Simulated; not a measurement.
Fl, configuration [Rn] 5f14 6d10 7s2 7p1.5 7d0.5 (fractional occupations, a model configuration). Calculated with a radial shooting solver on a logarithmic mesh with Libxc functionals: Dirac Kohn-Sham, PBE, spin-unpolarised, spherical densities, finite nucleus; open shells fill j = l - 1/2 first; Fermi nuclear charge, rms radius 6.1 fm (estimated from 0.836 A^(1/3) + 0.57 fm).

Spin-orbit splittings of the eigenvalues, e(l+1/2) - e(l-1/2), with zeta = 2 splitting/(2l+1) and mean radii in bohr:

2p: occ. 6; splitting (eV) 12010; zeta (eV) 8009; <r> j=l-1/2 0.02992; <r> j=l+1/2 0.04369
3p: occ. 6; splitting (eV) 2913; zeta (eV) 1942; <r> j=l-1/2 0.09524; <r> j=l+1/2 0.1198
3d: occ. 10; splitting (eV) 485.8; zeta (eV) 194.3; <r> j=l-1/2 0.1020; <r> j=l+1/2 0.1085
4p: occ. 6; splitting (eV) 834.7; zeta (eV) 556.4; <r> j=l-1/2 0.2170; <r> j=l+1/2 0.2615
4d: occ. 10; splitting (eV) 132.0; zeta (eV) 52.82; <r> j=l-1/2 0.2527; <r> j=l+1/2 0.2643
4f: occ. 14; splitting (eV) 39.07; zeta (eV) 11.16; <r> j=l-1/2 0.2434; <r> j=l+1/2 0.2488
5p: occ. 6; splitting (eV) 241.8; zeta (eV) 161.2; <r> j=l-1/2 0.4437; <r> j=l+1/2 0.5302
5d: occ. 10; splitting (eV) 33.80; zeta (eV) 13.52; <r> j=l-1/2 0.5584; <r> j=l+1/2 0.5836
5f: occ. 14; splitting (eV) 7.370; zeta (eV) 2.106; <r> j=l-1/2 0.6667; <r> j=l+1/2 0.6824
6p: occ. 6; splitting (eV) 52.51; zeta (eV) 35.01; <r> j=l-1/2 0.9401; <r> j=l+1/2 1.167
6d: occ. 10; splitting (eV) 4.286; zeta (eV) 1.714; <r> j=l-1/2 1.492; <r> j=l+1/2 1.607
7p: occ. 1.5; splitting (eV) 4.149; zeta (eV) 2.766; <r> j=l-1/2 2.699; <r> j=l+1/2 3.892
7d: occ. 0.5; splitting (eV) 0.005150; zeta (eV) 0.002060; <r> j=l-1/2 14.67; <r> j=l+1/2 14.85

The calculation behind this took 0.14 s of wall time on one thread (processor not recorded).
